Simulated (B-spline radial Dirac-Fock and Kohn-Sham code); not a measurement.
Form factor and incoherent scattering function of Tm³⁺

System: thulium as Tm³⁺ in the configuration [Xe] 4f11 6p1 (not the ground configuration).

Level of theory: Dirac-Fock orbitals of the configuration average with a finite nucleus; a radial atomic solver. f₀ is the Fourier transform of the spherical electron density, S the Waller-Hartree incoherent function, and s = sin θ/λ. The electron scattering factor follows from the Mott-Bethe formula f_e = 0.023934 Å⁻¹·(Z − f₀)/s².

```csv
s (Å⁻¹),f₀,S,f_e (Å)
0,66.000,0.000,–
0.05,65.233,0.964,36.064
0.1,63.226,2.989,13.819
0.15,60.529,5.210,9.011
0.2,57.499,7.532,6.881
0.25,54.298,9.857,5.630
0.3,51.044,12.089,4.775
0.35,47.865,14.211,4.129
0.4,44.861,16.221,3.611
0.45,42.086,18.106,3.181
0.5,39.547,19.858,2.820
0.6,35.105,22.981,2.253
0.7,31.347,25.718,1.839
0.8,28.130,28.204,1.528
0.9,25.384,30.505,1.289
1,23.070,32.652,1.099
1.1,21.153,34.665,0.946
1.2,19.580,36.559,0.821
1.4,17.228,40.000,0.632
1.6,15.534,42.943,0.500
1.8,14.139,45.384,0.405
2,12.854,47.391,0.336
2.5,9.891,51.127,0.226
3,7.590,53.805,0.163
3.5,6.124,55.871,0.123
4,5.265,57.511,0.095
5,4.287,59.920,0.062
6,3.497,61.549,0.044
```

f₀ starts at the number of electrons, 66, and has fallen to half at s ≈ 0.66 Å⁻¹. The sum of ⟨r²⟩ over the electrons is 43.26 bohr². For an ion f_e diverges as s goes to zero, because of the net charge.

Values without a named source are computed, but for edge energies of neutral atoms, which are taken from tables.
